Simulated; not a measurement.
closo-1,5-C2B3 (C₂H₅B₃) was relaxed with PBE0-D4 (def2-SVP) in these states: charge +1 doublet, neutral singlet. The geometries follow in no particular order.

A:

```xyz
10

B     0.4294    0.3904    0.9582
B    -0.1313   -1.0673   -0.0231
C     1.0572   -0.0519   -0.4198
C    -1.0405    0.1878    0.4227
B    -0.3171    0.5233   -0.9383
H     0.8830    0.8646    1.9525
H    -0.2765   -2.2483   -0.0488
H     2.0706   -0.1017   -0.8222
H    -2.0379    0.3678    0.8279
H    -0.6371    1.1353   -1.9092
```

B:

Cartesian coordinates in Å:
```
B 0.622 0.839 -0.208
B -0.908 -0.136 -0.539
C -0.553 0.604 0.780
C 0.553 -0.604 -0.780
B 0.286 -0.703 0.747
H 1.322 1.782 -0.442
H -1.930 -0.289 -1.145
H -1.084 1.183 1.528
H 1.084 -1.183 -1.528
H 0.608 -1.493 1.587
```

Task: Judge from the bond lengths which geometry belongs to which state (an estimate).

Result: A is the charge +1 doublet (B1–B5 2.042 Å, B2–C4 1.613 Å, B2–C3 1.613 Å); B is the neutral singlet (B1–B5 1.844 Å, B2–C4 1.553 Å, B2–C3 1.553 Å).

Of two timed runs behind this (PBE0-D4/def2-SVP relaxation; inputs of 10 atoms), the shorter needed 15 s of wall time and the longer 59 s, on 2 threads of Arm Neoverse N1. The hosts were shared with other jobs. The program was a development build.
